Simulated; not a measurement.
Harmonic frequencies (cm⁻¹) at PBE0-D4/def2-TZVP from the program: 36, 59, 65, 91, 96, 114, 119, 184, 203, 372, 400, 499, 501, 522, 571, 1170, 1176, 1177, 1218, 1410, 1411, 1475, 1488, 1488, 3016, 3032, 3105, 3109, 3111, 3112.

Each molecule was computed in one conformer, which needn't be the lowest.

(1) Which molecule is it?
A. `[CH3][Zr]([CH3])([CH3])[OH]`
B. `C[O][Zr]([CH3])([Cl])[Cl]`
C. `C[O][Zr]([OH])([SeH])[O]C`
D. `[NH2][Zr]([OH])([Cl])[Cl]`

Answers

(1) B.

Wall-clock times of runs on species here: PBE0-D4/def2-TZVP vibrational analysis (4 runs), 57 s to 4.3 min each. They ran on one NVIDIA H100 GPU, with 2 threads of AMD EPYC 7R13 (where recorded). Some shared hosts and GPUs; development build.
